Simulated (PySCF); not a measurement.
# Basis-set dependence of population analyses: `BSB(C)P`

Compound: CH7B2PS.
Numbering: `[BH2:1][S:2][B:3]([CH3:4])[PH2:5]` (hydrogens: H6, H7 on B1; H8, H9, H10 on C4; H11, H12 on P5)

PBE0 throughout (PySCF), one geometry, spherical d and f functions. One conformer (not necessarily the lowest) at the PBE0-D3(BJ)/def2-SVP geometry, without solvent, vibrations or thermal averaging. Atoms taken as equivalent share a column and are averaged. The first 7 of 8 kinds of atom are listed.

Mulliken charges (e):

| basis | functions | B1 | S2 | B3 | C4 | P5 | H6/H7 | H8/H9/H10 |
| --- | --- | --- | --- | --- | --- | --- | --- | --- |
| STO-3G | 40 | -0.010 | +0.073 | +0.025 | -0.334 | +0.220 | -0.043 | +0.080 |
| 6-31G | 67 | -0.060 | +0.055 | +0.008 | -0.690 | +0.040 | +0.006 | +0.195 |
| pcSseg-0 | 67 | -0.010 | -0.306 | +0.334 | -0.984 | -0.188 | +0.076 | +0.259 |
| 6-31G* | 92 | -0.070 | -0.020 | +0.126 | -0.698 | -0.100 | +0.024 | +0.202 |
| cc-pVDZ | 113 | -0.018 | -0.048 | -0.020 | -0.148 | -0.045 | 0.000 | +0.068 |
| def2-SVP | 113 | +0.004 | -0.084 | -0.042 | -0.144 | -0.006 | +0.003 | +0.075 |
| aug-cc-pVDZ | 186 | -1.266 | -0.332 | +0.498 | +0.662 | -0.910 | +0.663 | -0.284 |
| 6-311+G(2d,p) | 193 | -0.036 | -0.081 | +0.131 | -0.658 | -0.032 | +0.018 | +0.169 |
| def2-TZVP | 209 | -0.073 | -0.102 | +0.135 | -0.410 | -0.219 | +0.033 | +0.147 |
| cc-pVTZ | 256 | -0.107 | -0.025 | +0.084 | -0.350 | -0.098 | +0.033 | +0.116 |
| IGLO-III | 263 | +0.076 | -0.048 | +0.164 | -0.487 | +0.137 | -0.054 | +0.128 |

IAO charges (e):

```
        basis  functions      B1      S2      B3      C4      P5   H6/H7  H8/H9/H10
       STO-3G         40  -0.125  +0.155  -0.076  -0.518  +0.206   0.000     +0.141
        6-31G         67  -0.149  +0.086  -0.022  -0.572  +0.034  +0.030     +0.171
     pcSseg-0         67  -0.145  +0.079  -0.031  -0.563  +0.023  +0.030     +0.169
       6-31G*         92  -0.131  +0.091  -0.022  -0.557  +0.087  +0.020     +0.163
      cc-pVDZ        113  -0.144  +0.097  -0.020  -0.557  +0.080  +0.024     +0.162
     def2-SVP        113  -0.138  +0.101  -0.027  -0.548  +0.091  +0.019     +0.160
  aug-cc-pVDZ        186  -0.142  +0.093  -0.016  -0.570  +0.071  +0.024     +0.166
6-311+G(2d,p)        193  -0.145  +0.101  -0.026  -0.573  +0.091  +0.024     +0.167
    def2-TZVP        209  -0.145  +0.102  -0.027  -0.573  +0.093  +0.024     +0.167
      cc-pVTZ        256  -0.143  +0.097  -0.022  -0.574  +0.084  +0.024     +0.168
     IGLO-III        263  -0.149  +0.105  -0.029  -0.574  +0.095  +0.024     +0.167
```

Hirshfeld charges (e):

```json
{"basis": "STO-3G", "functions": "40", "B1": "+0.086", "S2": "+0.005", "B3": "+0.078", "C4": "-0.115", "P5": "+0.097", "H6/H7": "-0.073", "H8/H9/H10": "+0.018"}
{"basis": "6-31G", "functions": "67", "B1": "+0.091", "S2": "-0.062", "B3": "+0.097", "C4": "-0.170", "P5": "-0.012", "H6/H7": "-0.047", "H8/H9/H10": "+0.048"}
{"basis": "pcSseg-0", "functions": "67", "B1": "+0.086", "S2": "-0.038", "B3": "+0.090", "C4": "-0.186", "P5": "+0.016", "H6/H7": "-0.056", "H8/H9/H10": "+0.046"}
{"basis": "6-31G*", "functions": "92", "B1": "+0.097", "S2": "-0.069", "B3": "+0.103", "C4": "-0.168", "P5": "-0.013", "H6/H7": "-0.047", "H8/H9/H10": "+0.048"}
{"basis": "cc-pVDZ", "functions": "113", "B1": "+0.086", "S2": "-0.039", "B3": "+0.097", "C4": "-0.188", "P5": "+0.013", "H6/H7": "-0.053", "H8/H9/H10": "+0.048"}
{"basis": "def2-SVP", "functions": "113", "B1": "+0.082", "S2": "-0.027", "B3": "+0.096", "C4": "-0.196", "P5": "+0.019", "H6/H7": "-0.056", "H8/H9/H10": "+0.048"}
{"basis": "aug-cc-pVDZ", "functions": "186", "B1": "+0.087", "S2": "-0.036", "B3": "+0.100", "C4": "-0.205", "P5": "+0.017", "H6/H7": "-0.052", "H8/H9/H10": "+0.050"}
{"basis": "6-311+G(2d,p)", "functions": "193", "B1": "+0.090", "S2": "-0.039", "B3": "+0.093", "C4": "-0.196", "P5": "+0.020", "H6/H7": "-0.052", "H8/H9/H10": "+0.049"}
{"basis": "def2-TZVP", "functions": "209", "B1": "+0.087", "S2": "-0.039", "B3": "+0.099", "C4": "-0.198", "P5": "+0.014", "H6/H7": "-0.052", "H8/H9/H10": "+0.049"}
{"basis": "cc-pVTZ", "functions": "256", "B1": "+0.087", "S2": "-0.040", "B3": "+0.100", "C4": "-0.198", "P5": "+0.013", "H6/H7": "-0.052", "H8/H9/H10": "+0.050"}
{"basis": "IGLO-III", "functions": "263", "B1": "+0.081", "S2": "-0.026", "B3": "+0.100", "C4": "-0.208", "P5": "+0.023", "H6/H7": "-0.054", "H8/H9/H10": "+0.048"}
```

Some averages cover members that differ in this geometry, most widely: H8/H9/H10, Mulliken in aug-cc-pVDZ -0.355 to -0.153; H6/H7, Mulliken in aug-cc-pVDZ +0.597 to +0.728; H8/H9/H10, Mulliken in 6-311+G(2d,p) +0.151 to +0.192; H8/H9/H10, IAO in pcSseg-0 +0.156 to +0.183 e.

Q: Which scheme is steadiest as the basis changes?

A: Largest range over the bases for any column: Hirshfeld 0.11 e, IAO 0.18 e, Mulliken 1.65 e. Hirshfeld charges move least and Mulliken charges most, counted in e. Without the minimal STO-3G basis the ranges are Hirshfeld 0.04, IAO 0.07, Mulliken 1.65 e.

Q: How much do the charges still move between the two largest bases, cc-pVTZ and IGLO-III?

A: At most, over all atoms: Mulliken 0.235 e, IAO 0.012 e, Hirshfeld 0.014 e.

Q: What do the same runs give for the total energy, the frontier levels and the dipole moment?

A: 
```
        basis  energy (Eh)  HOMO (eV)  LUMO (eV)  μ (D)
       STO-3G    -821.8882      -4.38       1.30   1.30
        6-31G    -831.0862      -7.22      -1.92   1.46
     pcSseg-0    -830.1275      -7.44      -2.25   1.52
       6-31G*    -831.1590      -7.20      -1.89   1.26
      cc-pVDZ    -831.2092      -7.20      -1.98   1.24
     def2-SVP    -830.9074      -7.23      -2.03   1.27
  aug-cc-pVDZ    -831.2172      -7.30      -2.10   1.15
6-311+G(2d,p)    -831.2480      -7.31      -2.12   1.15
    def2-TZVP    -831.2558      -7.29      -2.11   1.15
      cc-pVTZ    -831.2633      -7.29      -2.09   1.16
     IGLO-III    -831.2577      -7.27      -2.10   1.15
```

The dipole is fixed by the density alone, so its range of 0.37 D shows that the density itself changes with the basis, not only its division among atoms.

Time and hardware: 11 timed runs behind this (inputs of 12 atoms) needed 2.3 to 36 s of wall time each (median 11 s), on one thread of Arm Neoverse V1 or Intel Xeon 6975P-C. Among them: PBE0/STO-3G NMR shielding, 2.3 s; PBE0/pcSseg-0 NMR shielding, 5.6 s; PBE0/def2-SVP NMR shielding, 9.6 s; PBE0/6-311+G(2d,p) NMR shielding, 22 s; PBE0/def2-TZVP NMR shielding, 26 s; PBE0/cc-pVTZ NMR shielding, 36 s. This isn't a like-for-like benchmark. The hosts were shared, so the times are rough.
